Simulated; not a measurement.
The numbers below are computed, except where a source is named.
All-electron atom: P II in [Ne] 3s2 4s2 (not the ground configuration).

Code: a radial shooting solver on a logarithmic mesh with Libxc functionals. Model: scalar-relativistic Kohn-Sham, XLYP, spin-polarised, spherical densities, finite nucleus; Fermi nuclear charge, rms radius 3.1889 fm.

Energy parts (eV):
part                      energy
total                  -9279.409
kinetic                 9310.280
electron-nucleus      -21842.737
Hartree                 3869.402
exchange-correlation    -616.354

Orbitals (lengths in bohr, moments of r in powers of bohr; <r^-3> diverges for s and p1/2):
orbital,occ.,eigenvalue (eV),<r^4>,<r^-3>,<r>
1s,2,-2110.807,0.0005393,-,0.1036
2s,2,-197.3352,0.1888,-,0.5191
2p,6,-148.1218,0.1879,63.95,0.4836
3s,2,-31.8287,17.51,-,1.699
3p,0,-21.8326,30.52,6.158,1.912
3d,0,-9.1945,128.4,0.2703,2.601
4s,2,-8.1462,642.2,-,4.317

The highest occupied level is 4s at -8.146 eV. The configuration is held as typed, so some empty levels lie below it. Summed over all electrons, <r^2> = 51.02 bohr^2, which gives a Langevin (diamagnetic) susceptibility term of -40.4 x 10^-6 cm^3/mol. The electron density at the nucleus is 2406 e/bohr^3 (large components only).

Timing: the run behind this needed 0.28 s of wall time on one thread (processor not recorded).
